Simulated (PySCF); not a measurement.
B2(mu-H)2(H)4 (B₂H₆), SMILES B.B (of the two monomers; the molecule is their bridged dimer), neutral, multiplicity 1.

Geometry: B3LYP-D3(BJ)/def2-TZVP. The isomer is the one that the SMILES or the coordinates give; other isomers of the formula were not compared.

Computed with M06-2X/def2-TZVPD in PySCF.

Gas-phase values at a fixed geometry.

Computed frontier levels, gap, dipole moment and polarisability:
```json
{
 "highest_occupied_level": "-10.55 eV",
 "lowest_empty_level": "-0.01 eV",
 "orbital_gap": "10.54 eV",
 "dipole_moment": "0.00 D",
 "quadrupole, principal values (traceless, Buckingham form, about the centre of nuclear charge)": "-2.34, -1.05, 3.38 D·Å",
 "mean_static_polarisability": "33.1 bohr³ (4.91 Å³)",
 "polarisability_principal_values": "28.0, 31.7, 39.6 bohr³"
}
```
